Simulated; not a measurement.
Trial structure: C2H5AlO (intended: SMILES [CH3][AlH][CH]=O), every atom displaced at random, sigma 0.10 A.

```xyz
9

C     -1.5606    -0.2843    -0.0829
Al     0.1663     0.7355     0.3103
C      1.9840    -0.0385     0.0216
O      3.0142     0.3837     0.2836
H     -1.4980    -1.3688     0.1922
H     -2.5192     0.1733     0.1641
H     -1.5627    -0.3687    -1.3342
H     -0.0320     1.8773     1.1821
H      2.0079    -1.1096    -0.7368
```
Charge 0, spin multiplicity 1.

Problem. Describe the outcome of relaxing it with B3LYP (VWN5)/def2-TZVP, restricted.

Solution. After 52 energy evaluations the energy has fallen by 33.2 kcal/mol and it rearranges. Against the start: Newly counted as a bond: Al2–O4 (2.87 → 1.97 Å); the stretched C3–H9 bond shortens again (1.31 → 1.10 Å). The end point (C1): minimum.

Final geometry:
Bond lengths (Å): C1–Al2 1.953, C1–H5 1.093, C1–H6 1.094, C1–H7 1.095, Al2–C3 1.953, Al2–O4 1.970, Al2–H8 1.576, C3–O4 1.257, C3–H9 1.104; angles (°): Al2–C1–H5 112.6, Al2–C1–H6 111.1, Al2–C1–H7 110.9, H5–C1–H6 107.7, H5–C1–H7 107.4, H6–C1–H7 106.7, C1–Al2–C3 119.2, C1–Al2–O4 114.7, C1–Al2–H8 125.2, C3–Al2–O4 37.4, C3–Al2–H8 115.3, O4–Al2–H8 111.2, Al2–C3–O4 72.0, Al2–C3–H9 171.5, O4–C3–H9 116.5, Al2–O4–C3 70.6.

The intended structure (SMILES [CH3][AlH][CH]=O), relaxed from a Cs start, lies 6.10 kcal/mol higher at this level; it stays Cs and has two small imaginary modes (29i and 19i cm⁻¹), so it is not established as a minimum. On the way the run lingered on a plateau 6.13 kcal/mol above its end. Bonds are judged by distance (1.2 times the sum of covalent radii, 1.32 for bridging hydrogen, 1.5 where pieces are held stiffly; atoms across a flat four-ring of two O, N, S or halogen bridges, and doubly bridged s-block atoms, are not joined).
